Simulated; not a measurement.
`N#Cc1cccnc1` + NH₃ → `Nc1cccnc1` + `C#N` at 700 K and 1 bar (substitution at a C–C bond).

Program: an electronic-structure code. Geometries: PBE0-D4/def2-TZVP. ΔE: electronic, gas phase. CCSD(T)/CBS is the MP2 limit (def2-TZVPP, def2-QZVPP) plus CCSD(T) − MP2 in def2-TZVPP, frozen cores. This one scheme is used for every species. Each species was taken in one conformer, which may not be the lowest.

```tsv
species	CCSD(T)/CBS energy (Eh)	H − E (kJ/mol)	S (J/(mol·K))
`N#Cc1cccnc1`	-340.09417	309.0	449.8
NH₃	-56.50880	116.9	226.5
`Nc1cccnc1`	-303.26563	357.1	440.1
`C#N`	-93.32098	68.7	235.2
```

H − E and S are ideal-gas, rigid-rotor, harmonic terms from PBE0-D4/def2-TZVP, for one conformer and one mirror image of each species. 1 Eh = 2625.50 kJ/mol, R = 8.31446 J/(mol·K).

Question: By hand: ΔE, ΔH, ΔS and ΔG.

Answer: ΔE = (-303.26563) + (-93.32098) − (-340.09417) − (-56.50880) = 0.01636 Eh = 43.0 kJ/mol. Δ(H − E) = 357.1 + 68.7 − 309.0 − 116.9 = -0.1, so ΔH = 42.9 kJ/mol. ΔS = 440.1 + 235.2 − 449.8 − 226.5 = -1.0 J/(mol·K). ΔG = 42.9 − 700 × (-1.0)/1000 = 43.6 kJ/mol.

Question: By hand: the equilibrium constant, and the temperature at which ΔG would vanish if ΔH and ΔS stayed fixed.

Answer: log₁₀ K = −ΔG/(RT ln 10) = -3.3. ΔH and −TΔS have one sign here, so there is no such temperature.

The number of gas molecules stays the same, so ΔS is small and ΔH decides. A doubt of 5 kJ/mol in ΔE shifts log₁₀ K by 0.4 here. Other conformers and mirror images would add mixing entropy, several J/(mol·K) or more a flexible species. These are equilibria of isolated gas molecules and say nothing of rates. Largest T1 diagnostic: 0.014 (customary marks: 0.02 for closed shells, 0.045 for open ones).

ΔS is within the doubt of such terms, so its sign, and with it that verdict, could turn.

Wall times of runs on species here (3 to 13 atoms): PBE0-D4/def2-TZVPP single point (4 runs), 0.3 to 4 s each on 2 threads, plus one NVIDIA H100 GPU for 2 of the runs; PBE0-D4/def2-TZVP vibrational analysis (4 runs), 3.6 s to 1.8 min each on 2 threads, plus one NVIDIA H100 GPU for 2 of the runs. The processor was AMD EPYC 7R13 (where recorded). Some hosts and some GPUs were shared, so the times are rough. The program was a development build.
